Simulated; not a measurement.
Reactions of C$_{5}$H$_{6}$, SMILES `C#CC(=C)C`.

Program: an electronic-structure code. Geometries: PBE0-D4/def2-TZVP. ΔE: electronic, gas phase. CCSD(T)/CBS is the MP2 limit (def2-TZVPP, def2-QZVPP) plus CCSD(T) − MP2 in def2-TZVPP, frozen cores. This one scheme is used for every species. DFT in def2-TZVPP. For Ga, Se outer-core shells are correlated without core-valence functions, which leaves a few kJ/mol of doubt a bond. Scalar relativity is left out up to krypton. Each species was taken in one conformer, which may not be the lowest.

```
                                                          reaction  CCSD/CBS(def2) (kcal/mol)  PBE-D4 (kcal/mol)  MP2/CBS(def2) (kcal/mol)  PBE0-D4 (kcal/mol)
                  `C#CC(=C)C` + `N[SiH3]` → `C#CN[SiH3]` + propene                       11.4               10.2                      13.2                10.0
                   `C#CC(=C)C` + `C/C=C/N` → `CC(C)=CN` + `C#CC=C`                        1.0                0.7                       0.9                 0.9
                     `C#CC(=C)C` + `C[SeH]` → `C#C[Se]C` + propene                        6.1                6.5                       5.8                 6.8
                  `C#CC(=C)C` + ethylene → `C=CC(=C)C` + acetylene                       -0.2                1.0                      -0.3                 0.7
`C#CC(=C)C` + `[NH2][Ga]([F])[F]` → `C[NH][Ga]([F])[F]` + `C#CC=C`                       12.9               12.4                      14.4                12.9
```

Task: Give the CCSD(T)/CBS values in the same order. (An estimate is asked.)

Result: the program gave: 12.0, 0.8, 6.0, -0.4, 13.1 kcal/mol.

Largest T1 diagnostic: 0.014, for `[NH2][Ga]([F])[F]`.

Wall times of runs on species here (4 to 14 atoms): PBE-D4/def2-TZVPP single point (14 runs), 0.4 to 4.3 s each; PBE0-D4/def2-TZVP vibrational analysis (13 runs), 6 s to 4.1 min each. They ran on 2 to 4 threads of various AMD EPYC, Arm Neoverse and Intel Xeon processors (where recorded). Some hosts were shared, and the program was a development build.
